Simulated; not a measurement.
Saddle point of CH3ClOZn, singlet (CH₃ClOZn ([CH3][O][Zn][Cl]) → ZnHCl ([Cl][ZnH]) + CH₂O ([CH2][O]) (still joined by a long Zn–O bond); bonds formed: Zn1–H4; bonds broken: C3–H4; bonds weakened to dative contacts: Zn1–O2), PBE0-D4/def2-TZVP structure:

| atom | x (Å) | y (Å) | z (Å) |
| --- | --- | --- | --- |
| Zn1 | -0.0782 | 0.9910 | 0.6722 |
| O2 | -0.1960 | -1.0519 | 0.7015 |
| C3 | 0.0554 | -0.9036 | -0.5328 |
| H4 | 0.2237 | 0.7493 | -0.9267 |
| Cl5 | -0.3254 | 2.3075 | 2.2931 |
| H6 | -0.7445 | -0.9966 | -1.2820 |
| H7 | 1.0648 | -1.0959 | -0.9253 |

Energies are electronic, without zero-point energy. Barriers and step energies count from the start structure reached by relaxing down the imaginary mode; all methods use the PBE0-D4 structures, on which another method's saddle can fall below an end. Computed with an electronic-structure code (basis: def2-TZVPP, with def2-QZVPP for the basis limit); correlated methods freeze the cores. The 3s and 3p shells of Cu and Zn are frozen; filled d shells are correlated. B3LYP uses VWN-RPA correlation. Extrapolation: Hartree–Fock as exp(−7.88 √X), correlation as X^−2.97.

```
      method  barrier (eV)  step energy (eV)
       SPW92         1.607             0.960
      PBE-D4         1.613             0.797
     BLYP-D4         1.675             0.660
   r2SCAN-D4         1.610             0.813
      B97M-V         1.637             0.705
     PBE0-D4         1.697             0.854
    B3LYP-D4         1.740             0.721
  r2SCAN0-D4         1.684             0.853
    BHLYP-D4         1.820             0.762
CAM-B3LYP-D4         1.822             0.779
     wB97X-V             ?             0.797
     wB97M-V         1.729             0.718
      B2PLYP         1.795             0.792
    PBE-QIDH             ?             0.918
  RPA on PBE         1.696             0.699
          HF         1.846             0.622
         MP2             ?             0.888
        CCSD         1.825             0.784
     CCSD(T)         1.758             0.765
```

Question: Fill in the withheld barriers. (An estimate is asked for; the value comes from the calculation.)

Answer: By the calculation: wB97X-V 1.783; PBE-QIDH 1.791; MP2 1.867 eV. Each is the energy of the saddle less that of the start structure, by the same method.

For comparison, the barrier by CCSD(T) at an estimated basis limit (MP2 extrapolated from triple and quadruple zeta, plus CCSD(T) − MP2 in triple zeta) is 1.785 eV.

No T1 diagnostic of these runs exceeds 0.017.

Such eliminations are a main way in which metal alkyl precursors decompose in metal-organic vapour deposition.

Labels in which every atom is bracketed show which atoms are joined, not bond orders.

For scale, one of the runs: CCSD(T)/def2-TZVPP, 210 basis functions, launched by `dft run in.yaml --threads 4 --pin off --events-out ev --progress --plain --max-ram 9574MiB`. Hardware: 4 CPU threads of an Arm Neoverse V2, shared host. Wall time 61 s; peak host memory 2.8 GiB.
